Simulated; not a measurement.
The numbers below are computed, except where a source is named.
Fractional charge and spin in the 6s shell of berkelium: the spin-up occupation runs from 0 to 1 and the spin-down occupation from 0 to 1; the fullest corner is Bk2+, [Xe] 4f14 5d10 5f(up 4.5, down 4.5) 6p6 6s(up 1, down 1). Code: a radial shooting solver on a logarithmic mesh with Libxc functionals. Model: scalar-relativistic Kohn-Sham, r2SCAN, spin-polarised, spherical densities, finite nucleus; meta-GGA in the generalised Kohn-Sham scheme; Fermi nuclear charge, rms radius of each element as measured or else 0.836 A^(1/3) + 0.57 fm. Energy (eV) minus the two flat planes that join the four corners (they meet along the diagonal where the two added fractions sum to one electron); zero is where a piecewise linear energy would lie.

\begin{tabular}{lrrr}
down \ up & 0 & 0.5 & 1 \\ \hline
0 & 0.000 & -1.698 & 0.000 \\
0.5 & -1.698 & 0.393 & -1.588 \\
1 & 0.000 & -1.588 & 0.000 \\
\end{tabular}

Corners above the fullest one (they belong to Bk3+ and the next ion): (up 1, down 0) 75.793 eV, (up 0, down 1) 75.793 eV, (up 0, down 0) 166.32 eV. With half an added electron in each spin the energy lies 0.393 eV from the planes, and with half an added electron in spin up alone -1.698 eV. The planes are only a guide here: the flat-plane condition holds for ground states with one frontier orbital, while this shell lies below other occupied shells, so the corners above the fullest one are inner-hole states and not the ground states of those ions.

Time and hardware: 6 timed runs behind this took 0.39 to 0.41 s of wall time each (median 0.41 s), on one thread (processor not recorded).
